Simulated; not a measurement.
All-electron atom: Og in [Rn] 5f14 6d10 7s2 7p6 (a chosen configuration; the ground configuration is not known).

Method: Dirac Kohn-Sham, B86b exchange with PBE correlation, spin-unpolarised, spherical densities, finite nucleus; Fermi nuclear charge, rms radius 6.14 fm (estimated from 0.836 A^(1/3) + 0.57 fm); computed with a radial shooting solver on a logarithmic mesh with Libxc functionals.

Energy parts (eV):
part                       energy
total                 -1492418.84
kinetic                2281016.34
electron-nucleus      -4271620.14
Hartree                 519643.54
exchange-correlation    -21458.57

Orbitals (lengths in bohr, moments of r in powers of bohr; r(max) is where P^2 peaks; r(90%) holds 90 % of the orbital's charge):
orbital,occ.,eigenvalue (eV),r(90%),<r^4>,<r>,r(max)
1s1/2,2,-221568.6,0.0171,4.395e-08,0.008826,0.004507
2s1/2,2,-46275.18,0.0590,5.036e-06,0.03612,0.03105
2p1/2,2,-45392.51,0.0489,2.486e-06,0.02737,0.01921
2p3/2,4,-30615.65,0.0685,9.222e-06,0.04195,0.03246
3s1/2,2,-12566.44,0.145,0.0001849,0.09677,0.09047
3p1/2,2,-12073.38,0.137,0.0001448,0.08866,0.08143
3p3/2,4,-8466.712,0.172,0.0003707,0.1147,0.1069
3d3/2,4,-7634.001,0.152,0.0002201,0.09740,0.08035
3d5/2,6,-7064.296,0.161,0.0002753,0.1042,0.08634
4s1/2,2,-3698.775,0.299,0.003453,0.2079,0.2010
4p1/2,2,-3442.873,0.295,0.003245,0.2025,0.1945
4p3/2,4,-2396.850,0.359,0.007201,0.2492,0.2405
4d3/2,4,-1986.545,0.354,0.006679,0.2400,0.2265
4d5/2,6,-1828.708,0.370,0.007998,0.2518,0.2377
4f5/2,6,-1292.817,0.350,0.006262,0.2306,0.1928
4f7/2,8,-1245.586,0.357,0.006805,0.2361,0.1975
5s1/2,2,-1021.524,0.574,0.04806,0.4078,0.3980
5p1/2,2,-901.6238,0.583,0.05090,0.4112,0.3989
5p3/2,4,-590.4564,0.706,0.1100,0.4998,0.4831
5d3/2,4,-412.6563,0.750,0.1379,0.5221,0.4949
5d5/2,6,-370.5507,0.785,0.1655,0.5467,0.5172
5f5/2,6,-157.1341,0.901,0.2849,0.6061,0.5416
5f7/2,8,-147.3441,0.922,0.3126,0.6202,0.5530
6s1/2,2,-218.1477,1.13,0.7221,0.8061,0.7706
6p1/2,2,-170.9635,1.19,0.8920,0.8451,0.7984
6p3/2,4,-96.5875,1.49,2.190,1.056,0.9831
6d3/2,4,-39.1749,1.83,4.960,1.262,1.118
6d5/2,6,-32.2293,1.96,6.473,1.344,1.180
7s1/2,2,-26.9956,2.58,19.53,1.808,1.628
7p1/2,2,-14.6390,3.04,37.75,2.090,1.811
7p3/2,4,-5.5098,4.44,170.3,2.974,2.457

The highest occupied level is 7p3/2 at -5.510 eV. The electron density at the nucleus is 6.105e+07 e/bohr^3. The density falls to 0.001 e/bohr^3 at r = 4.86 bohr.

Cost: the calculation behind this took 0.17 s on one thread (processor not recorded).
